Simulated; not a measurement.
The numbers below are computed, except where a source is named.
Ce3+, 55 electrons, occupied as [Xe] 4f1 (the NIST ground configuration). Level of theory: Dirac Kohn-Sham, PW91, spin-unpolarised, spherical densities, finite nucleus; open shells fill j = l - 1/2 first; Fermi nuclear charge, rms radius 4.8771 fm (a radial shooting solver on a logarithmic mesh with Libxc functionals).

Spin-orbit splittings of the eigenvalues, e(l+1/2) - e(l-1/2), with zeta = 2 splitting/(2l+1) and mean radii in bohr:

2p: occ. 6; splitting (eV) 446.7; zeta (eV) 297.8; <r> j=l-1/2 0.08794; <r> j=l+1/2 0.09414
3p: occ. 6; splitting (eV) 87.79; zeta (eV) 58.53; <r> j=l-1/2 0.2681; <r> j=l+1/2 0.2802
3d: occ. 10; splitting (eV) 18.85; zeta (eV) 7.541; <r> j=l-1/2 0.2513; <r> j=l+1/2 0.2551
4p: occ. 6; splitting (eV) 18.88; zeta (eV) 12.58; <r> j=l-1/2 0.6560; <r> j=l+1/2 0.6833
4d: occ. 10; splitting (eV) 3.308; zeta (eV) 1.323; <r> j=l-1/2 0.7385; <r> j=l+1/2 0.7482
4f: occ. 1; splitting (eV) 0.3428; zeta (eV) 0.09796; <r> j=l-1/2 1.055; <r> j=l+1/2 1.065
5p: occ. 6; splitting (eV) 2.894; zeta (eV) 1.929; <r> j=l-1/2 1.667; <r> j=l+1/2 1.738

The calculation behind this needed 0.14 s on one thread (processor not recorded).
